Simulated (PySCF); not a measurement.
Isomers of C6H13P, mass 116.075 u with the commonest isotopes. Method used: wB97X-D/def2-SVPD in PySCF (dipole) on a GFN2-xTB geometry, gas phase. One conformer each, none proved a minimum here; rigid rotors.

Problem. Order these by dipole moment, largest first.
A. `[CH2:1]1[CH2:2][CH2:3][CH2:4][PH:5][CH2:6][CH2:7]1` with C7–C1–C2–C3 -101°, C1–C2–C3–C4 54°, C2–C3–C4–P5 36°, C3–C4–P5–C6 -89°
B. `[CH2:1]=[P:2]([CH3:3])([CH3:4])[CH:5]1[CH2:6][CH2:7]1` with C1–P2–C5–C6 -33°
C. `[CH3:1][CH2:2][P:3]1[CH2:4][CH2:5][CH2:6][CH2:7]1` with C1–C2–P3–C4 -172°, C2–P3–C4–C5 85°, P3–C4–C5–C6 39°, C4–C5–C6–C7 -50°, C5–C6–C7–P3 37°
D. `[CH2:1]=[C:2]([CH3:3])[PH:4][CH2:5][CH2:6][CH3:7]` with C1–C2–P4–C5 -36°, C2–P4–C5–C6 -159°, P4–C5–C6–C7 -177°

Solution. B (3.41 D), C (1.52 D), A (1.38 D), D (1.08 D).

Problem. Order these by radius of gyration √(Σ m r²/M), smallest first.
A. `[CH2:1]=[P:2]([CH3:3])([CH3:4])[CH:5]1[CH2:6][CH2:7]1` with C1–P2–C5–C6 -33°
B. `[CH2:1]=[C:2]([CH3:3])[PH:4][CH2:5][CH2:6][CH3:7]` with C1–C2–P4–C5 -36°, C2–P4–C5–C6 -159°, P4–C5–C6–C7 -177°
C. `[CH3:1][CH2:2][P:3]1[CH2:4][CH2:5][CH2:6][CH2:7]1` with C1–C2–P3–C4 -172°, C2–P3–C4–C5 85°, P3–C4–C5–C6 39°, C4–C5–C6–C7 -50°, C5–C6–C7–P3 37°
D. `[CH2:1]=[C:2]([CH3:3])[PH:4][CH:5]([CH3:6])[CH3:7]` with C1–C2–P4–C5 111°, C2–P4–C5–C6 -50°
E. `[CH2:1]1[CH2:2][CH2:3][CH2:4][PH:5][CH2:6][CH2:7]1` with C7–C1–C2–C3 -101°, C1–C2–C3–C4 54°, C2–C3–C4–P5 36°, C3–C4–P5–C6 -89°

Solution. E (1.813 Å), A (1.867 Å), C (1.903 Å), D (2.002 Å), B (2.310 Å).

Problem. Order these by rotational constant A, smallest first.
A. `[CH2:1]=[C:2]([CH3:3])[PH:4][CH2:5][CH2:6][CH3:7]` with C1–C2–P4–C5 -36°, C2–P4–C5–C6 -159°, P4–C5–C6–C7 -177°
B. `[CH2:1]1[CH2:2][CH2:3][CH2:4][PH:5][CH2:6][CH2:7]1` with C7–C1–C2–C3 -101°, C1–C2–C3–C4 54°, C2–C3–C4–P5 36°, C3–C4–P5–C6 -89°
C. `[CH2:1]=[C:2]([CH3:3])[PH:4][CH:5]([CH3:6])[CH3:7]` with C1–C2–P4–C5 111°, C2–P4–C5–C6 -50°
D. `[CH3:1][CH2:2][P:3]1[CH2:4][CH2:5][CH2:6][CH2:7]1` with C1–C2–P3–C4 -172°, C2–P3–C4–C5 85°, P3–C4–C5–C6 39°, C4–C5–C6–C7 -50°, C5–C6–C7–P3 37°
E. `[CH2:1]=[P:2]([CH3:3])([CH3:4])[CH:5]1[CH2:6][CH2:7]1` with C1–P2–C5–C6 -33°

Solution. B (2545 MHz), E (2990 MHz), C (3416 MHz), D (3769 MHz), A (5017 MHz).

```csv
SMILES,point group,Ia (u·Å²),Ib (u·Å²),Ic (u·Å²),κ,μa (D),μb (D),μc (D)
C=P(C)(C)C1CC1,Cs,169.00,313.52,326.91,-0.91,1.59,0.00,3.01
C=C(C)PCCC,C1,100.73,538.97,599.04,-0.95,0.32,0.55,0.87
C1CCCPCC1,C1,198.57,213.70,351.12,0.67,0.79,0.14,1.12
CCP1CCCC1,C1,134.07,334.84,371.45,-0.88,0.56,0.15,1.41
C=C(C)PC(C)C,C1,147.96,381.04,401.16,-0.94,0.18,1.23,0.49
C[C@@H]1CC[C@@H](C)P1,C1,135.88,304.24,399.79,-0.68,0.10,1.50,0.28
```

Run times: 6 timed runs behind this (TDDFT wB97X-D/def2-SVPD; inputs of 20 atoms) needed 53 to 70 s of wall time each (median 56 s), on one thread of various Arm Neoverse and Intel Xeon processors (where recorded). Some hosts were shared with other jobs.
